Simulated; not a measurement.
Reactions of C3H8N2, SMILES `CC(N)C=N`.

Calculated with an electronic-structure code (gas phase, PBE0-D4/def2-TZVP geometries, no zero-point term in ΔE). CCSD(T)/CBS is the MP2 limit (def2-TZVPP, def2-QZVPP) plus CCSD(T) − MP2 in def2-TZVPP, frozen cores. This one scheme is used for every species. Functionals use def2-TZVPP. B3LYP here is the variant with VWN-RPA as its local correlation; programs differ in this. def2 core potentials past Kr. For Sn outer-core shells are correlated without core-valence functions, which leaves a few kJ/mol of doubt a bond. One conformer a species, not always the lowest.

```
                                                       reaction  MP2/CBS(def2) (kcal/mol)  B2PLYP (kcal/mol)  B3LYP-D4 (kcal/mol)
                                          `CC(N)C=N` → `C=NCNC`                      15.0               13.2                 12.7
                            `CC(N)C=N` + H–F → `CC(F)C=N` + NH₃                       3.9               -0.8                 -1.0
                  `CC(N)C=N` + `NC(N)=S` → `CNC(N)=S` + `N=CCN`                       7.6                6.2                  5.6
                            `CC(N)C=N` + H₂S → `CC(N)S` + `C=N`                       8.5                8.8                  8.6
                      `CC(N)C=N` + SiH₄ → `CC([SiH3])C=N` + NH₃                     -14.9              -12.3                -12.7
                                        `CC(N)C=N` → `C=C(N)NC`                       1.7                1.1                 -0.3
             `CC(N)C=N` + `[SH][SnH3]` → `N=C[S][SnH3]` + `CCN`                       2.5                1.9                  1.3
`CC(N)C=N` + `N[SiH]([SiH3])Cl` → `CN[SiH]([SiH3])Cl` + `N=CCN`                      11.4                9.8                  8.7
                                `CC(N)C=N` → `N[C@H]1C[C@@H]1N`                      11.3               14.4                 14.9
                                        `CC(N)C=N` → `C/N=C\CN`                      11.2                9.7                  9.2
```

(1) Give the CCSD(T)/CBS values in the same order. (Estimate.)

Largest T1 diagnostic: 0.016, for `NC(N)=S`.

## Answers

(1) The program gave: 14.5, 1.8, 7.2, 8.7, -13.4, 2.9, 3.3, 10.7, 13.9, 10.7 kcal/mol.

Wall times of runs on species here (2 to 14 atoms): PBE0-D4/def2-TZVPP single point (21 runs), 0.15 to 5.5 s each on 2 to 4 threads; B3LYP-D4/def2-TZVPP single point (21 runs), 0.25 to 8.5 s each on 2 to 4 threads; CCSD(T)/def2-QZVPP single point (5 runs), 0.75 to 21 s each on 2 threads; PBE0-D4/def2-TZVP relaxation (21 runs), 0.6 to 60 s each on 2 to 4 threads; PBE0-D4/def2-TZVP vibrational analysis (13 runs), 1.2 s to 6.6 min each on 2 to 4 threads; CCSD(T)/def2-TZVPP single point (21 runs), 0.25 s to 7.8 min each on 2 to 4 threads. They ran on various AMD EPYC, Arm Neoverse and Intel Xeon processors (where recorded). Some hosts were shared, and the program was a development build.
